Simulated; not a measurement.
`C[S][Zn][SH]` + `[NH]1[AlH][SiH2]1` → `C[N]1[AlH][SiH2]1` + `[SH][Zn][SH]`  (substitution at a C–S bond)

Calculated with an electronic-structure code (gas phase, PBE0-D4/def2-TZVP geometries, no zero-point term in ΔE). CCSD(T)/CBS adds triple-zeta CCSD(T) − MP2 to the extrapolated MP2 energy (def2 sets, frozen cores). Functionals use def2-TZVPP. Scalar relativity is left out up to krypton. Each species was taken in one conformer, which may not be the lowest.

Task: Is it downhill or uphill in electronic energy at CCSD(T)/CBS, and by how much? (Best estimate.)

Result: The calculation gave: Uphill: ΔE = +7.2 kJ/mol.

Task: What do these levels give: LDA (SPW92), r2SCAN-D4, PBE, CAM-B3LYP, HF/def2-TZVPP, MP2/def2-TZVPP? (Best estimate.)

Result: The calculation gave: LDA (SPW92) 0.2, r2SCAN-D4 6.5, PBE 5.9, CAM-B3LYP 3.9, HF/def2-TZVPP 3.9, MP2/def2-TZVPP 4.7 kJ/mol.

Largest T1 diagnostic among the species: 0.015.

At CCSD(T), def2-SVP lies −17.1 kJ/mol from the extrapolated value and def2-TZVPP −4.5 kJ/mol. Leaving LDA and LC-ωPBE aside and taking each functional with its dispersion term where it has one, the values, not all of them listed here, spread over 3.7 kJ/mol, from CAM-B3LYP-D4 to r2SCAN-D4. LDA lies −5.7 kJ/mol from PBE without D4.

Wall-clock times of runs on species here (5 to 10 atoms): CCSD(T)/def2-SVP single point (2 runs), 0.95 to 3.7 s each on 2 threads; PBE0-D4/def2-TZVP vibrational analysis (4 runs), 59 s to 2.9 min each on 2 to 4 threads. The processor was Arm Neoverse V1 (where recorded). Some hosts were shared with other jobs. The program was a development build.
